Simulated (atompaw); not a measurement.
Building the PAW (atompaw) potential for protactinium (Pa) (LDA (PW92), scalar-relativistic).

Pa, PAW, made with atompaw 4.2.0.5 (LDA (PW92), scalar-relativistic). Core [Xe] 4f14 5d10, reference 5f2 6s2 6p6 6d2 7s1 7p0. Waves: 6s (bound): rc 2.15 bohr; 7s (bound): rc 3.00 bohr; 6p (bound): rc 2.55 bohr; 7p (bound, empty): rc 3.00 bohr; 6d (bound): rc 3.00 bohr; 6d channel at 0.65 Ry: rc 3.00 bohr; 5f (bound): rc 3.00 bohr; 5f channel at 2.4 Ry: rc 1.25 bohr. Local part: bessel scheme, radius 2.35 bohr. Core correction: smooth core density matched at 1.70 bohr. Augmentation charge: sinc compensation charge, radius 2.90 bohr; PAW radius 3.00 bohr; waves and projectors: custom polynom2 7 10 vanderbiltortho.

All-electron outer shells of the reference configuration (LDA (PW92), scalar-relativistic, ld1.x):

```csv
shell,level (eV),outermost node (bohr),outermost maximum (bohr)
5p,-196.10,0.41,0.71
5d,-92.35,0.43,0.82
6s,-45.09,0.80,1.39
6p,-21.77,0.91,1.65
7s,-4.03,1.80,3.58
6d,-2.06,1.10,2.53
5f,-1.74,0.45,1.11
7p,-1.13,2.28,5.22
```

Calculated quality:

```json
{
  "Cutoffs needed": "35 Ry and 70 Ry (the cutoffs (Ry, on a coarse ladder) from which the occupation-weighted sum of valence levels, in a spherical-Bessel basis at the reference potential, stays within 10 and 1 mRy of its value at 400 Ry)",
  "Ghost test": "no extra level below or beside the all-electron valence levels (s, p, d, f tested) (spherical-Bessel basis up to 400 Ry, 20 bohr box)",
  "Lowest eigenvalue of the overlap operator": "0.35 (s channel)",
  "Overlap eigenvalues printed by atompaw (projector basis)": "0.178, 0.236, 1.06, 1.39, 44.5, 1.02e+03, 2.68e+04, 5.87e+05",
  "Share of each valence orbital outside the PAW sphere": "6s 1 %, 7s 80 %, 6p 5 %, 7p 96 %, 6d 54 %, 5f 8 %"
}
```

Generation and tests took about 10 s on one core of a shared server CPU.
